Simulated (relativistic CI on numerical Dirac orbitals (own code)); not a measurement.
Level scheme of Mc⁴⁺

These numbers are calculated, not measured: Dirac-Coulomb-Breit CI, orbitals from a KLI potential per configuration, a model potential for QED, valence Slater integrals scaled by 0.85, P86 correlation energy added to each configuration (own radial code, finite nucleus).

Configuration list (outside the closed core [Rn] 5f14): 6d¹⁰7s, 6d⁹7s², 6d¹⁰7p, 6d¹⁰7d, 6d⁹7s7p, 6d⁹7s6f, 6d¹⁰7f, 6d¹⁰8s, 6d¹⁰6f, 6d¹⁰8p. Double excitations out of closed p, d and f shells are left out; levels of such configurations are missing from the list, as are those of other unlisted configurations, and high levels can miss mixing partners.

The lowest level is 6d¹⁰7s ²S1/2, with 100 % of that term; Hund's rules for 6d¹⁰7s give ²S with J = 1/2, in agreement.

```
No.  Configuration  Term     J  E (cm⁻¹)    %  Next component (%)  Landé g
  1         6d¹⁰7s    ²S   1/2         0  100                        2.002
  2         6d⁹7s²    ²D   5/2     39952  100                        1.200
  3         6d⁹7s²    ²D   3/2     77516  100                        0.799
  4         6d¹⁰7p   ²P°   1/2     93746   97       2 6d⁹7s7p ²P°    0.663
  5        6d⁹7s7p   ⁴P°   5/2    117309   45              30 ⁴D°    1.384
  6        6d⁹7s7p   ⁴F°   7/2    128350   43              33 ²F°    1.251
  7        6d⁹7s7p   ²F°   5/2    131570   41              27 ⁴F°    1.080
  8        6d⁹7s7p   ²P°   3/2    132243   27              27 ⁴D°    1.184
  9        6d⁹7s7p   ⁴F°   3/2    156935   75              17 ²D°    0.547
 10         6d¹⁰7p   ²P°   3/2    168386   82       9 6d⁹7s7p ²P°    1.289
 11        6d⁹7s7p   ²F°   5/2    169851   45              31 ⁴F°    1.001
 12        6d⁹7s7p   ⁴D°   1/2    174384   62              23 ²P°    0.485
 13        6d⁹7s7p   ²P°   3/2    175138   25              22 ⁴P°    1.247
 14        6d⁹7s7p   ⁴F°   9/2    194189  100                        1.334
 15        6d⁹7s7p   ²D°   5/2    201814   42              30 ⁴P°    1.346
 16        6d⁹7s7p   ⁴D°   7/2    202200   68              22 ²F°    1.346
 17        6d⁹7s7p   ²P°   3/2    204272   35              32 ⁴P°    1.308
 18        6d⁹7s7p   ²P°   1/2    207482   79              18 ⁴P°    1.013
 19        6d⁹7s7p   ²F°   7/2    215708   76              21 ⁴F°    1.170
 20        6d⁹7s7p   ²P°   3/2    216925   70              21 ²D°    1.210
 21        6d⁹7s7p   ²D°   5/2    220651   67              19 ²F°    1.153
 22        6d⁹7s7p   ⁴P°   1/2    232583   69              19 ⁴D°    1.935
 23        6d⁹7s7p   ⁴D°   3/2    238026   46              25 ⁴P°    1.256
 24        6d⁹7s7p   ⁴D°   5/2    240765   30              24 ⁴F°    1.159
 25        6d⁹7s7p   ²F°   7/2    241026   67              26 ⁴F°    1.185
 26        6d⁹7s7p   ²P°   1/2    254375   83              16 ⁴D°    0.568
 27        6d⁹7s7p   ²F°   5/2    255295   61              27 ²D°    0.988
 28         6d¹⁰8s    ²S   1/2    257615  100                        2.002
 29        6d⁹7s7p   ²D°   3/2    259626   75              15 ²P°    0.889
 30         6d¹⁰7d    ²D   3/2    265599  100                        0.799
 31         6d¹⁰7d    ²D   5/2    271455  100                        1.200
 32         6d¹⁰6f   ²F°   7/2    280664   97       2 6d⁹7s7p ²F°    1.143
 33         6d¹⁰6f   ²F°   5/2    281199   96       2 6d⁹7s7p ²F°    0.859
 34         6d¹⁰8p   ²P°   1/2    287397   99       1 6d⁹7s6f ²P°    0.666
 35        6d⁹7s6f   ⁴P°   1/2    306292   95               5 ⁴D°    2.532
 36        6d⁹7s6f   ⁴P°   3/2    308615   77              19 ⁴D°    1.605
 37         6d¹⁰8p   ²P°   3/2    310273   93       3 6d⁹7s6f ²P°    1.327
 38        6d⁹7s6f   ⁴H°  13/2    311049  100                        1.231
 39        6d⁹7s6f   ⁴P°   5/2    311961   48              40 ⁴D°    1.451
 40        6d⁹7s6f   ⁴H°  11/2    314058   71              19 ²H°    1.138
 41        6d⁹7s6f   ⁴F°   7/2    315717   49              44 ⁴D°    1.302
 42        6d⁹7s6f   ⁴F°   9/2    316548   53              32 ⁴G°    1.227
 43        6d⁹7s6f   ⁴F°   5/2    317668   43              33 ²D°    1.131
 44        6d⁹7s6f   ⁴H°   9/2    317949   35              26 ²H°    1.056
 45        6d⁹7s6f   ⁴G°  11/2    318688   65              35 ²H°    1.209
```

Energies count from the lowest computed level; ° marks odd parity.

The mean weight of the leading LS term, summed over parents, in these 45 levels is 69 %, and that of the leading jj configuration (from the same eigenvectors) 90 %, so jj coupling describes them better and the LS labels are nominal.

At this charge configurations can still be misplaced by up to about 7 % of their energy. Levels and lines within the n = 5 or 6 shells can be off by up to 10 % or somewhat more, and those that change n by about 2 %, since core polarisation is missing.

LS names give the leading component of a level, which can be under half, so a name can repeat, a term be missing and a line seem to break the LS rules.

Timing: the run behind this needed 1.1 s of wall time on one thread of Intel Xeon 6975P-C (Granite Rapids). The host was shared with other jobs.
